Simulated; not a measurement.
Relaxation of [Cl5Si2]+ (intended: bonds 5 Cl–Si, 1 Si–Si; reference geometry (rough xTB geometry)). Method: PBE0/def2-TZVP, restricted.

Input:
```yaml
crystal:
  periodic: [false, false, false]
  atoms:
    - { symbol: Cl, position_ang: [2.0267, -2.06, 0.1403] }
    - { symbol: Si, position_ang: [1.3057, -0.2429, 0.0106] }
    - { symbol: Cl, position_ang: [2.5919, 1.2318, -0.0471] }
    - { symbol: Si, position_ang: [-1.079, 0.1897, -0.0265] }
    - { symbol: Cl, position_ang: [-1.7309, -0.3335, 1.7855] }
    - { symbol: Cl, position_ang: [-1.2696, 2.1455, -0.3748] }
    - { symbol: Cl, position_ang: [-1.8447, -0.9306, -1.4879] }
basis:
  gaussian: { orbitals: def2-TZVP }
hamiltonian:
  xc: pbe0
total_charge: 1
magnetization:
  spin_polarized: false
relax:
  f_tol: 0.004
  max_steps: 150
  escape_saddle: false
```

Output:

```
[...]
integrals: 0.33 GiB planned
1876 factors; their error is unknown
mean field: 2.52 GiB planned
mean field evaluation 1: about -78340.3039 eV, gradient 3.0e1 eV
mean field evaluation 2: about -78341.0009 eV, gradient 2.6e1 eV
mean field evaluation 4: about -78342.2626 eV, gradient 1.5e0 eV
mean field evaluation 8: about -78342.2691 eV, gradient 3.7e-2 eV
mean field evaluation 16: about -78342.5209 eV, gradient 3.3e-5 eV
mean field -78342.52094356 eV, -2879.0345422078 hartree, gradient 3.3e-5 eV, S^2 0.000000; 0 other end points of the search recorded, 0 dependent functions left out
the calculation of the forces begins
reference -78342.52097632 eV, -2879.0345434117 hartree; 56, 56 occupied and 203, 203 virtual orbitals, 1876 factors
relax step   1: F+E_penalty+E_count = -78342.52094356 eV  Δ(F+E_penalty+E_count) = +0.000e0 eV  max|allowed force component| = 7.132e-1 eV/Å  Δτ_max = 0.0000 Å  (27 SCF iters, accepted)
these checks for a lower state are left out or cut short: starts, cluster_reference, orbital_swaps, neighbouring_geometries, increment
integrals: 0.33 GiB planned
1876 factors; their error is unknown
mean field: 2.53 GiB planned
mean field -78342.53874623 eV, -2879.0351964438 hartree, gradient 2.2e-5 eV, S^2 0.000000; 0 other end points of the search recorded, 0 dependent functions left out
the calculation of the forces begins
reference -78342.53877887 eV, -2879.0351976435 hartree; 56, 56 occupied and 203, 203 virtual orbitals, 1876 factors
relax step   2: F+E_penalty+E_count = -78342.53874623 eV  Δ(F+E_penalty+E_count) = -1.780e-2 eV  max|allowed force component| = 1.927e-1 eV/Å  Δτ_max = 0.0737 Å  (29 SCF iters, accepted)
these checks for a lower state are left out or cut short: starts, cluster_reference, orbital_swaps, neighbouring_geometries, increment
integrals: 0.33 GiB planned
1876 factors; their error is unknown
mean field: 2.53 GiB planned
mean field -78342.54639082 eV, -2879.0354773775 hartree, gradient 7.4e-5 eV, S^2 0.000000; 0 other end points of the search recorded, 0 dependent functions left out
the calculation of the forces begins
reference -78342.54642352 eV, -2879.0354785791 hartree; 56, 56 occupied and 203, 203 virtual orbitals, 1876 factors
relax step   3: F+E_penalty+E_count = -78342.54639082 eV  Δ(F+E_penalty+E_count) = -7.645e-3 eV  max|allowed force component| = 2.633e-2 eV/Å  Δτ_max = 0.0323 Å  (27 SCF iters, accepted)
these checks for a lower state are left out or cut short: starts, cluster_reference, orbital_swaps, neighbouring_geometries, increment
integrals: 0.33 GiB planned
1876 factors; their error is unknown
mean field: 2.52 GiB planned
mean field evaluation 32: about -78342.5467 eV, gradient 1.8e-1 eV
mean field -78342.54672206 eV, -2879.0354895503 hartree, gradient 7.3e-5 eV, S^2 0.000000; 0 other end points of the search recorded, 0 dependent functions left out
the calculation of the forces begins
reference -78342.54675475 eV, -2879.0354907517 hartree; 56, 56 occupied and 203, 203 virtual orbitals, 1876 factors
relax step   4: F+E_penalty+E_count = -78342.54672206 eV  Δ(F+E_penalty+E_count) = -3.312e-4 eV  max|allowed force component| = 1.497e-2 eV/Å  Δτ_max = 0.0066 Å  (28 SCF iters, accepted)
these checks for a lower state are left out or cut short: starts, cluster_reference, orbital_swaps, neighbouring_geometries, increment
integrals: 0.33 GiB planned
1876 factors; their error is unknown
mean field: 2.53 GiB planned
mean field -78342.54740817 eV, -2879.0355147643 hartree, gradient 7.4e-5 eV, S^2 0.000000; 0 other end points of the search recorded, 0 dependent functions left out
the calculation of the forces begins
reference -78342.54744087 eV, -2879.0355159659 hartree; 56, 56 occupied and 203, 203 virtual orbitals, 1876 factors
relax step   5: F+E_penalty+E_count = -78342.54740817 eV  Δ(F+E_penalty+E_count) = -6.861e-4 eV  max|allowed force component| = 9.341e-3 eV/Å  Δτ_max = 0.0288 Å  (27 SCF iters, accepted)
these checks for a lower state are left out or cut short: starts, cluster_reference, orbital_swaps, neighbouring_geometries, increment
integrals: 0.33 GiB planned
1876 factors; their error is unknown
mean field: 2.53 GiB planned
mean field -78342.54707183 eV, -2879.0355024041 hartree, gradient 7.3e-5 eV, S^2 0.000000; 0 other end points of the search recorded, 0 dependent functions left out
the calculation of the forces begins
reference -78342.54710454 eV, -2879.0355036063 hartree; 56, 56 occupied and 203, 203 virtual orbitals, 1876 factors
relax step   6: F+E_penalty+E_count = -78342.54707183 eV  Δ(F+E_penalty+E_count) = +3.363e-4 eV  max|allowed force component| = 3.736e-2 eV/Å  Δτ_max = 0.0162 Å  (27 SCF iters, rejected (line search))
these checks for a lower state are left out or cut short: starts, cluster_reference, orbital_swaps, neighbouring_geometries, increment
integrals: 0.33 GiB planned
1876 factors; their error is unknown
mean field: 2.53 GiB planned
mean field -78342.54745527 eV, -2879.0355164954 hartree, gradient 7.2e-5 eV, S^2 0.000000; 0 other end points of the search recorded, 0 dependent functions left out
the calculation of the forces begins
reference -78342.54748797 eV, -2879.0355176971 hartree; 56, 56 occupied and 203, 203 virtual orbitals, 1876 factors
relax step   7: F+E_penalty+E_count = -78342.54745527 eV  Δ(F+E_penalty+E_count) = -4.711e-5 eV  max|allowed force component| = 1.184e-3 eV/Å  Δτ_max = 0.0049 Å  (28 SCF iters, accepted)
integrals: 0.33 GiB planned
1876 factors; their error is unknown
mean field: 2.53 GiB planned
mean field evaluation 64: about -78342.5475 eV, gradient 2.0e-3 eV
mean field -78342.54745527 eV, -2879.0355164954 hartree, gradient 7.2e-5 eV, S^2 0.000000; 1 other end points of the search recorded, 0 dependent functions left out
the calculation of the forces begins
reference -78342.54748797 eV, -2879.0355176971 hartree; 56, 56 occupied and 203, 203 virtual orbitals, 1876 factors
Total energy: -78342.54748797 eV, -2879.0355176971 hartree
Atom 0 at     1.962060    -2.052272     0.130589 Å, force    -0.000628     0.000974    -0.000352 eV/Å
Atom 1 at     1.256326    -0.214547     0.010807 Å, force     0.000734    -0.000720     0.000040 eV/Å
Atom 2 at     2.615576     1.213030    -0.040162 Å, force    -0.000147    -0.000397     0.000430 eV/Å
Atom 3 at    -1.096186     0.209247    -0.027501 Å, force    -0.000446    -0.000814     0.000102 eV/Å
Atom 4 at    -1.676942    -0.353686     1.803445 Å, force     0.000691     0.001184     0.000645 eV/Å
Atom 5 at    -1.283566     2.164026    -0.382649 Å, force    -0.000569    -0.000493     0.000070 eV/Å
Atom 6 at    -1.777168    -0.965798    -1.494429 Å, force     0.000365     0.000267    -0.000934 eV/Å
Dipole moment:     0.576131    -0.091053     0.000224 e Å
```

Vibrations at the relaxed geometry, end of the output:

```
WARN: phonons: modes at or below zero, which the zero-point energy, F, S and C_V leave out: 1, the lowest at -2.26 cm⁻¹ …
Total energy: -78342.54748759 eV, -2879.0355176830 hartree
Atom 0 at     1.962060    -2.052272     0.130588 Å, force    -0.000627     0.000967    -0.000356 eV/Å
Atom 1 at     1.256326    -0.214547     0.010807 Å, force     0.000733    -0.000719     0.000041 eV/Å
Atom 2 at     2.615576     1.213030    -0.040162 Å, force    -0.000148    -0.000392     0.000434 eV/Å
Atom 3 at    -1.096186     0.209247    -0.027501 Å, force    -0.000453    -0.000817     0.000095 eV/Å
Atom 4 at    -1.676943    -0.353686     1.803445 Å, force     0.000694     0.001189     0.000645 eV/Å
Atom 5 at    -1.283566     2.164026    -0.382649 Å, force    -0.000567    -0.000498     0.000070 eV/Å
Atom 6 at    -1.777168    -0.965798    -1.494429 Å, force     0.000368     0.000270    -0.000928 eV/Å
Dipole moment:     0.576131    -0.091053     0.000225 e Å
Vibrations: -2.26 51.83 54.71 124.80 128.52 166.82 191.85 217.07 229.85 337.90 481.55 642.38 659.15 667.93 706.02 cm⁻¹, zero-point energy 0.288906 eV
```

Outcome: the intended bonds are there; very flat minimum (lowest mode 2i cm⁻¹; its symmetry is not resolved). Bonds are judged by distance (1.2 times the sum of covalent radii, 1.32 for bridging hydrogen, 1.5 where pieces are held stiffly; atoms across a flat four-ring of two O, N, S or halogen bridges, and doubly bridged s-block atoms, are not joined).
